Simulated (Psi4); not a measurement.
Reaction (atomization): `[Cl][Ge][Cl]` → 2 Cl• + Ge•

Calculated with Psi4 (gas phase, PBE0-D4/def2-TZVP geometries, no zero-point term in ΔE). CCSD(T)/CBS adds triple-zeta CCSD(T) − MP2 to the extrapolated MP2 energy (def2 sets, frozen cores). Functionals use def2-TZVPP. B3LYP here is the variant with VWN-RPA as its local correlation; programs differ in this. Open shells (•) are unrestricted, without spin–orbit coupling. Spin–orbit coupling would lower the free atoms: a little for Cl; clearly for Ge. For Ge outer-core shells are correlated without core-valence functions, so the limit isn't a true one: a few kJ/mol of doubt a bond, and 10 to 20 in all where bonds break to atoms. Scalar relativity is left out up to krypton.

| level | ΔE (kJ/mol) |
| --- | --- |
| PBE0-D4 | 811.2 |
| B3LYP-D4 | 798.2 |
| ωB97M-V | 812.4 |
| CCSD/def2-TZVPP | 743.2 |

Q: What does CCSD(T)/CBS give? (An estimate is asked.)

A: Computed: +810.3 kJ/mol. The listed levels differ from it by 0.9, -12.1, 2.1, -67.1 kJ/mol.

Largest T1 diagnostic among the species: 0.013.

From PBE to PBE0 (25 % exact exchange), in def2-TZVPP and without D4, ΔE moves by −30.6 kJ/mol: exact exchange takes away binding that semilocal exchange gives to molecules. The D4 term adds +15.7 kJ/mol with B3LYP and +7.9 kJ/mol with PBE0; it sums over pairs of atoms, weighted by their polarisabilities, and B3LYP, whose exchange is more repulsive, gets the larger term. In def2-TZVPP, CCSD(T) changes the Hartree–Fock value by +225.8 kJ/mol (the triples alone add +27.2 kJ/mol) and MP2 by +262.4 kJ/mol; breaking electron pairs costs correlation energy, which Hartree–Fock lacks.

All Psi4 runs use density fitting.
